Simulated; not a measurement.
Th6+, configuration [Hg] 6p4. All-electron calculation, scalar-relativistic Kohn-Sham, LDA (Slater exchange, Perdew-Wang correlation), spin-polarised, spherical densities, finite nucleus; open shells are filled with parallel spins first (spin-orbit coupling, left out, can overturn this in heavy ions); Fermi nuclear charge, rms radius 5.7848 fm. Program: a radial shooting solver on a logarithmic mesh with Libxc functionals.

Radial electron density D(r) = 4 pi r^2 rho(r):

| r (bohr) | D(r) (e/bohr) | spin D(r) |
|---|---|---|
| 0.0005558 | 8.702 | -0.0000266 |
| 0.0007413 | 13.05 | -0.0000382 |
| 0.0009966 | 19.52 | -0.0000525 |
| 0.001329 | 28.41 | -0.0000652 |
| 0.001787 | 40.88 | -0.0000644 |
| 0.002384 | 56.61 | -0.0000166 |
| 0.003179 | 75.58 | 0.000160 |
| 0.004274 | 96.72 | 0.000681 |
| 0.005701 | 115.4 | 0.00195 |
| 0.007665 | 127.3 | 0.00495 |
| 0.01022 | 127.9 | 0.0110 |
| 0.01374 | 119.3 | 0.0226 |
| 0.01833 | 113.7 | 0.0396 |
| 0.02445 | 126.6 | 0.0571 |
| 0.03287 | 157.9 | 0.0598 |
| 0.04384 | 175.7 | 0.0320 |
| 0.05895 | 156.5 | -0.00342 |
| 0.07862 | 138.8 | 0.0287 |
| 0.1049 | 160.2 | 0.108 |
| 0.141 | 158.5 | 0.0593 |
| 0.188 | 110.1 | 0.00714 |
| 0.2528 | 109.3 | 0.196 |
| 0.3372 | 114.2 | 0.105 |
| 0.4497 | 66.36 | 0.0622 |
| 0.6046 | 39.01 | 0.499 |
| 0.8064 | 31.08 | 0.115 |
| 1.084 | 16.55 | 0.310 |
| 1.446 | 8.544 | 1.60 |
| 1.944 | 3.899 | 1.37 |
| 2.593 | 0.8537 | 0.358 |
| 3.459 | 0.06010 | 0.0265 |
| 4.65 | 0.0008489 | 0.000368 |

D(r) has 4 maxima, at r = 0.00899, 0.0438, 0.122, 0.304 bohr, and minima at 0.0179, 0.0774, 0.215 bohr, inside which lie 1.85, 10.89, 30.02 electrons.

Cost: the calculation behind this took 0.29 s of wall time on one thread (processor not recorded).
